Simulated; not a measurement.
Values are calculated unless marked as measured or tabulated.
Eu26+, configuration [Kr] 4d1.

Level of theory: scalar-relativistic Kohn-Sham, SCAN, spin-polarised, spherical densities, finite nucleus; open shells are filled with parallel spins first (spin-orbit coupling, left out, can overturn this in heavy ions); meta-GGA in the generalised Kohn-Sham scheme; Fermi nuclear charge, rms radius 5.1115 fm (a radial shooting solver on a logarithmic mesh with Libxc functionals).

Energy parts (hartree):
part                       energy
total                 -10527.9601
kinetic                11302.0948
electron-nucleus      -24450.1178
Hartree                 2831.2322
exchange-correlation    -211.1693

Orbitals (lengths in bohr, moments of r in powers of bohr; r(max) is where P^2 peaks):
orbital	occ.	eigenvalue (hartree)	r(max)
1s up	1	-1811.535	0.01420
1s down	1	-1811.533	0.01420
2s up	1	-324.6808	0.08045
2s down	1	-324.6509	0.08045
2p up	3	-292.6021	0.06513
2p down	3	-292.5758	0.06513
3s up	1	-95.28440	0.2275
3s down	1	-95.26860	0.2276
3p up	3	-85.21908	0.2231
3p down	3	-85.19966	0.2231
3d up	5	-71.97579	0.1825
3d down	5	-71.94437	0.1826
4s up	1	-40.12855	0.5037
4s down	1	-40.00195	0.5035
4p up	3	-36.46068	0.5178
4p down	3	-36.33623	0.5176
4d up	1	-31.44772	0.5187

The highest occupied level is 4d up at -855.74 eV. Spin moment in Bohr magnetons: 1.

Empty levels of this run are not shown, since the potential may be unsettled where no density lies.

Timing: the run behind this took 0.23 s on one thread (processor not recorded).
